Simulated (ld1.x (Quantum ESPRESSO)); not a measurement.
## gadolinium: RRKJ pseudisation with LDA (PZ), fully relativistic reference atom.

```json
{
  "Element": "Gd",
  "Generator": "ld1.x (Quantum ESPRESSO) 7.5",
  "Type": "norm-conserving RRKJ (Kleinman–Bylander form)",
  "Functional": "LDA (PZ)",
  "Relativity": "fully relativistic",
  "Frozen core": "[Kr] 4d10",
  "Valence charge": "18",
  "Reference configuration": "4f7 5s2 5p6 5d1 6s2 6p0",
  "Partial waves": "5s (bound): rc 2.40 bohr; 5d (bound): rc 3.40 bohr; 4f (bound): rc 1.15 bohr; 5p (bound): rc 2.50 bohr",
  "Local potential": "the p channel",
  "Core correction": "a·sin(br)/r model core inside 0.65 bohr",
  "rho0": "0.02"
}
```

Open shells are filled in proportion to 2j + 1 (rel_dist='average').

Occupied shells without a wave of their own: 6s. They enter only through the test configuration that unscreens the potential, and ld1.x also counts them in the model core charge.

All-electron outer shells of the reference configuration (LDA (PZ), scalar-relativistic, ld1.x):

```csv
shell,level (eV),outermost node (bohr),outermost maximum (bohr)
4p,-275.80,0.29,0.54
4d,-147.57,0.27,0.56
5s,-49.86,0.65,1.20
5p,-27.36,0.70,1.35
4f,-8.90,–,0.56
6s,-4.27,1.60,3.33
5d,-2.69,0.79,1.97
6p,-1.39,1.92,4.55
```

Question: Does the generator finish with these settings?

Answer: No. ld1.x (Quantum ESPRESSO) 7.5 stopped with "run_pseudo: Errors in PS-KS equation": the pseudo-atom solver did not find the valence states with the expected number of nodes, which is the usual sign of a ghost state. Before that it printed "Warning: n=2, l=0 expected 1 nodes, found 2".

Timing: the calculation behind this lasted 1.4 s of wall time on one thread (processor not recorded).
